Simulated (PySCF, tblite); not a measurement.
Isomers of C8H10P2, one GFN2-xTB conformer each. Single-point energies are computed at PBE0/pcSseg-1 (PySCF, gas phase, no added dispersion term), electronic only.

```tsv
SMILES	GFN2-xTB relative energy (kJ/mol)
Cc1cpcpc1C1CC1	212.2
PP1CCc2ccccc21	2.2
Cc1cpc(C2CC2)cp1	202.5
Cc1cpc(C2CC2)pc1	204.1
Cc1pcpcc1C1CC1	216.7
Cc1pccpc1C1CC1	214.6
PP1Cc2ccccc2C1	0.0
```

Conformers: `[CH3:1][c:2]1[cH:3][p:4][cH:5][p:6][c:7]1[CH:8]1[CH2:9][CH2:10]1` with P6–C7–C8–C9 -89°; `[PH2:1][P:2]1[CH2:3][CH2:4][c:5]2[cH:6][cH:7][cH:8][cH:9][c:10]21` with H–P1–P2–C3 98° and -170°, P1–P2–C3–C4 71°, P2–C3–C4–C5 31°, C3–C4–C5–C6 160°, P1–P2–C10–C9 97°; `[CH3:1][c:2]1[cH:3][p:4][c:5]([CH:6]2[CH2:7][CH2:8]2)[cH:9][p:10]1` with P4–C5–C6–C7 -34°; `[CH3:1][c:2]1[cH:3][p:4][c:5]([CH:6]2[CH2:7][CH2:8]2)[p:9][cH:10]1` with P4–C5–C6–C7 145°; `[CH3:1][c:2]1[p:3][cH:4][p:5][cH:6][c:7]1[CH:8]1[CH2:9][CH2:10]1` with C6–C7–C8–C9 106°; `[CH3:1][c:2]1[p:3][cH:4][cH:5][p:6][c:7]1[CH:8]1[CH2:9][CH2:10]1` with P6–C7–C8–C9 -95°; `[PH2:1][P:2]1[CH2:3][c:4]2[cH:5][cH:6][cH:7][cH:8][c:9]2[CH2:10]1` with H–P1–P2–C3 -87° and -179°, P1–P2–C3–C4 -73°, P2–C3–C4–C5 162°, C8–C9–C10–P2 -162°, P1–P2–C10–C9 73°.

Problem. What does PBE0/pcSseg-1 give for the same structures?

Solution. 
| SMILES | PBE0/pcSseg-1 E (Eh) | PBE0/pcSseg-1 (kJ/mol) | GFN2-xTB (kJ/mol) | point group |
| --- | --- | --- | --- | --- |
| PP1CCc2ccccc21 | -992.88521 | 0.0 | 2.2 | C1 |
| PP1Cc2ccccc2C1 | -992.88460 | 1.6 | 0.0 | Cs |
| Cc1cpc(C2CC2)pc1 | -992.82507 | 157.9 | 204.1 | – |
| Cc1cpcpc1C1CC1 | -992.82420 | 160.2 | 212.2 | C1 |
| Cc1pcpcc1C1CC1 | -992.82401 | 160.7 | 216.7 | C1 |
| Cc1cpc(C2CC2)cp1 | -992.82217 | 165.5 | 202.5 | near Cs |
| Cc1pccpc1C1CC1 | -992.81981 | 171.7 | 214.6 | C1 |

GFN2-xTB puts PP1Cc2ccccc2C1 lowest instead; measured from each level's own lowest isomer, the values differ by up to 56.0 kJ/mol (Cc1pcpcc1C1CC1: 216.7 against 160.7). As drawn, the highest has a three-membered ring, which the lowest lacks. Neighbours about 10 kJ/mol apart or less (PP1CCc2ccccc21 and PP1Cc2ccccc2C1; Cc1cpc(C2CC2)pc1 and Cc1cpcpc1C1CC1; Cc1cpcpc1C1CC1 and Cc1pcpcc1C1CC1; Cc1pcpcc1C1CC1 and Cc1cpc(C2CC2)cp1; others) can change places with a better method, another conformer or zero-point energy.

Problem. Which frontier levels, dipoles and rotational constants go with these structures?

Solution. 
```json
{"SMILES": "PP1CCc2ccccc21", "HOMO (eV, PBE0/pcSseg-1)": "-6.29", "LUMO (eV)": "-0.66", "dipole (D)": "0.94", "A, B, C (MHz)": "1764, 784.2, 669.3"}
{"SMILES": "PP1Cc2ccccc2C1", "HOMO (eV, PBE0/pcSseg-1)": "-6.41", "LUMO (eV)": "-0.31", "dipole (D)": "0.57", "A, B, C (MHz)": "1923, 699.1, 674.5"}
{"SMILES": "Cc1cpc(C2CC2)pc1", "HOMO (eV, PBE0/pcSseg-1)": "-6.78", "LUMO (eV)": "-1.91", "dipole (D)": "1.00", "A, B, C (MHz)": "2158, 673.1, 536.2"}
{"SMILES": "Cc1cpcpc1C1CC1", "HOMO (eV, PBE0/pcSseg-1)": "-6.88", "LUMO (eV)": "-1.86", "dipole (D)": "2.54", "A, B, C (MHz)": "1735, 784.8, 565.1"}
{"SMILES": "Cc1pcpcc1C1CC1", "HOMO (eV, PBE0/pcSseg-1)": "-6.98", "LUMO (eV)": "-1.84", "dipole (D)": "2.55", "A, B, C (MHz)": "1527, 819.6, 556.4"}
{"SMILES": "Cc1cpc(C2CC2)cp1", "HOMO (eV, PBE0/pcSseg-1)": "-6.61", "LUMO (eV)": "-2.21", "dipole (D)": "0.46", "A, B, C (MHz)": "2332, 630.5, 517.9"}
{"SMILES": "Cc1pccpc1C1CC1", "HOMO (eV, PBE0/pcSseg-1)": "-6.77", "LUMO (eV)": "-2.19", "dipole (D)": "1.19", "A, B, C (MHz)": "1578, 868.3, 586.2"}
```

Problem. What happens when harmonic zero-point energies from GFN2-xTB frequencies are added?

Solution. 
```json
{"SMILES": "PP1CCc2ccccc21", "ZPE (kJ/mol)": "397.5", "electronic (kJ/mol)": "0.0", "with ZPE (kJ/mol)": "0.4"}
{"SMILES": "PP1Cc2ccccc2C1", "ZPE (kJ/mol)": "395.5", "electronic (kJ/mol)": "1.6", "with ZPE (kJ/mol)": "0.0"}
{"SMILES": "Cc1cpc(C2CC2)pc1", "ZPE (kJ/mol)": "405.4", "electronic (kJ/mol)": "157.9", "with ZPE (kJ/mol)": "166.1"}
{"SMILES": "Cc1cpcpc1C1CC1", "ZPE (kJ/mol)": "406.7", "electronic (kJ/mol)": "160.2", "with ZPE (kJ/mol)": "169.8"}
{"SMILES": "Cc1pcpcc1C1CC1", "ZPE (kJ/mol)": "406.9", "electronic (kJ/mol)": "160.7", "with ZPE (kJ/mol)": "170.4"}
{"SMILES": "Cc1cpc(C2CC2)cp1", "ZPE (kJ/mol)": "405.2", "electronic (kJ/mol)": "165.5", "with ZPE (kJ/mol)": "173.6"}
{"SMILES": "Cc1pccpc1C1CC1", "ZPE (kJ/mol)": "406.0", "electronic (kJ/mol)": "171.7", "with ZPE (kJ/mol)": "180.5"}
```

The zero-point energies span 11.4 kJ/mol. PP1Cc2ccccc2C1 becomes the lowest.

Wall times with 20 atoms in the input, where recorded: PBE0/pcSseg-1 NMR shielding in PySCF (7 runs), 36 s to 2.6 min each. They ran on one thread of Arm Neoverse V2 (where recorded). Each time covers all that its run computed. Some hosts were shared with other jobs, which can slow a run.
